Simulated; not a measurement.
The geometry has D2d symmetry (within 0.05 Å) and had no frequency check at the DFT level, so a distortion to lower symmetry isn't ruled out.

Z-matrix (Å, degrees):
```
Ga
Si 1 2.4294
Si 2 2.3396 1 112.29
H 3 1.5119 2 111.40 1 180.00
Si 3 2.3592 4 109.93 2 118.77
H 5 1.5127 3 109.04 4 60.97
Si 5 2.3577 6 108.41 3 -119.49
H 7 1.5147 5 108.27 6 -58.11
Si 7 2.3578 8 108.94 5 -119.13
H 9 1.5129 7 108.10 8 60.51
Si 9 2.3546 10 110.22 7 120.46
H 11 1.5095 9 110.02 10 59.68
H 11 1.5095 12 108.40 9 120.35
Si 11 2.3546 12 110.02 13 120.35
H 14 1.5129 11 110.22 12 -59.68
Si 9 2.3578 10 108.10 7 -119.08
H 16 1.5147 9 108.94 10 -60.51
Si 16 2.3577 17 108.27 9 -119.13
H 18 1.5127 16 108.41 17 58.11
Si 14 2.3578 15 108.10 11 -120.46
H 20 1.5147 14 108.94 15 60.51
Si 20 2.3577 21 108.27 14 119.13
H 22 1.5127 20 108.41 21 -58.11
Si 14 2.3578 15 108.10 20 -119.08
H 24 1.5147 14 108.94 15 -60.51
Si 24 2.3577 25 108.27 14 -119.13
H 26 1.5127 24 108.41 25 58.11
Si 5 2.3582 6 110.01 7 -118.84
H 28 1.5096 5 109.47 6 56.47
H 28 1.5096 29 108.31 5 120.15
Si 28 2.3582 29 110.17 30 119.71
H 31 1.5127 28 110.01 29 -62.54
Si 31 2.3577 32 108.41 28 118.84
H 33 1.5147 31 108.27 32 -58.11
Si 33 2.3578 34 108.94 31 -119.13
H 35 1.5129 33 108.10 34 60.51
Si 35 2.3546 36 110.22 33 120.46
H 37 1.5095 35 110.02 36 59.68
H 37 1.5095 38 108.40 35 120.35
Si 37 2.3546 38 110.02 39 120.35
H 40 1.5129 37 110.22 38 -59.68
Si 35 2.3578 36 108.10 33 -119.08
H 42 1.5147 35 108.94 36 -60.51
Si 42 2.3577 43 108.27 35 -119.13
H 44 1.5127 42 108.41 43 58.11
Si 40 2.3578 41 108.10 37 -120.46
H 46 1.5147 40 108.94 41 60.51
Si 46 2.3577 47 108.27 40 119.13
H 48 1.5127 46 108.41 47 -58.11
Si 40 2.3578 41 108.10 46 -119.08
H 50 1.5147 40 108.94 41 -60.51
Si 50 2.3577 51 108.27 2 120.44
H 52 1.5127 50 108.41 51 58.11
Si 26 2.3582 27 110.01 24 118.84
H 54 1.5096 26 110.17 27 62.54
H 54 1.5096 55 108.31 44 -120.15
Si 18 2.3582 19 110.01 16 118.84
H 57 1.5096 18 109.47 19 -56.47
H 57 1.5096 58 108.31 18 -120.15
Si 22 2.3582 23 110.01 20 -118.84
H 60 1.5096 22 109.47 23 56.47
H 60 1.5096 61 108.31 22 120.15
Si 31 2.3592 32 109.04 33 119.49
H 63 1.5119 31 109.93 32 60.97
Si 63 2.3396 64 111.40 31 -118.77
Si 22 2.3592 23 109.04 20 119.49
H 66 1.5119 22 109.93 23 60.97
Si 66 2.3396 67 111.40 22 -118.77
Si 48 2.3592 49 109.04 46 119.49
H 69 1.5119 48 109.93 49 60.97
Si 69 2.3396 70 111.40 48 -118.77
```
Charge 0, spin multiplicity 2.

Problem. Predict the dipole moment, highest occupied spin orbital, total energy and vertical electron affinity (Delta-SCF) from PBE-D3(BJ)/def2-SVP run with an electronic-structure code.

Solution. 
```
Property                                         Value
--------------------------------------  --------------
dipole moment                                0.000 e·Å
highest occupied spin orbital                 -5.67 eV
total energy                            -11781.3765 Ha
vertical electron affinity (Delta-SCF)         4.03 eV
```
